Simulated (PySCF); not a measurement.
Gas-phase reaction: 3 H + 4 H₃SiOCH₃ ⇌ Si(OH)₃OCH₃ + 3 SiH₄ + 3 CH₃

Method: PySCF energies plus ideal-gas RRHO corrections (1 bar). † marks an energy on the PBE0/def2-TZVP geometry and frequencies; other levels use their own. 6-31G* has spherical d functions here. Open shells (unrestricted): H (multiplicity 2), CH₃ (multiplicity 2); the rest are closed-shell singlets. B3LYP is the form with VWN-RPA correlation. Si(OH)₃OCH₃: computed as isolated molecules; such fragments, hydroxides, amides, oligomers or adducts are transient or little studied in the gas.

| level | ΔH°(298 K), kJ |
|---|---|
| B3LYP/6-31G* | -376 |
| B3LYP/def2-TZVP† | (withheld) |
| PBE0/def2-SVP† | -364 |
| PBE0/def2-TZVP | (withheld) |
| r2SCAN/def2-TZVP† | -456 |

Question: Some entries are withheld; supply them.

Answer: 
- B3LYP/def2-TZVP†, ΔH°(298 K), kJ: -443
- PBE0/def2-TZVP, ΔH°(298 K), kJ: -402
